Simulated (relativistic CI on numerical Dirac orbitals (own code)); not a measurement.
**What each ingredient does to the levels of Rg⁷⁶⁺**

Base calculation: Dirac-Coulomb-Breit CI, orbitals from a KLI potential per configuration, a model potential for QED, unscaled Slater integrals.

Configurations in the expansion (outside the closed core [Ar] 3d10): 4s2.4p5, 4s2.4p4.4d, 4s.4p6, 4s2.4p4.4f, 4s.4p5.4d, 4s.4p5.4f, 4s2.4p3.4d.4f, 4s.4p4.4d2, 4p6.4d, 4p6.4f, 4p5.4d2, 4p4.4d3, 4p4.4d2.4f. Double excitations out of closed p, d and f shells are left out; levels of such configurations are missing from the list, as are those of other unlisted configurations, and high levels can miss mixing partners.

Variants: (1) valence Slater integrals scaled by 0.9; (2) only the first 3 configurations; (3) non-relativistic limit. Shifts of the energy above 4s2.4p5 2P°_3/2, in eV, for the lowest level and the first level of each name with at least 55 % of one term (blank where a level changes its place among those of its configuration and J or its character, or is not in the variant):

```
              Level     Base   Δ(1)   Δ(2)     Δ(3)
    4s2.4p5 2P°_3/2     0.00   0.00   0.00     0.00
  4s2.4p4.4d 4F_9/2   449.28  +1.34  +1.37  -192.73
  4s2.4p4.4d 2P_1/2   457.95  +0.67  +2.42  -200.83
  4s2.4p4.4d 2D_5/2   472.99  -0.91  +1.90         
 4s2.4p4.4f 4D°_1/2   797.38  +0.56         -189.39
4s2.4p4.4f 4G°_11/2   846.75  +0.36         -245.53
 4s2.4p4.4f 2F°_7/2   856.50  -0.63                
    4s2.4p5 2P°_1/2   887.95  +0.10  +0.16  -887.95
      4s.4p6 2S_1/2  1108.17  +2.93  +4.27  -952.52
  4s2.4p4.4d 4D_1/2  1165.12  +2.92  +2.69
```

At this charge energies of transitions that change n are usually good to better than 1 %, and those within a shell (Δn = 0) to a few per cent.

Ionisation energy from the two ground configurations alone: base 6236.47 eV.

LS names give the leading component of a level, which can be under half, so a name can repeat, a term be missing and a line seem to break the LS rules.

Cost: 4 timed runs behind this took 0.11 to 1.3 s of wall time each, on one thread of Arm Neoverse V2. The hosts were shared, so the times are rough.
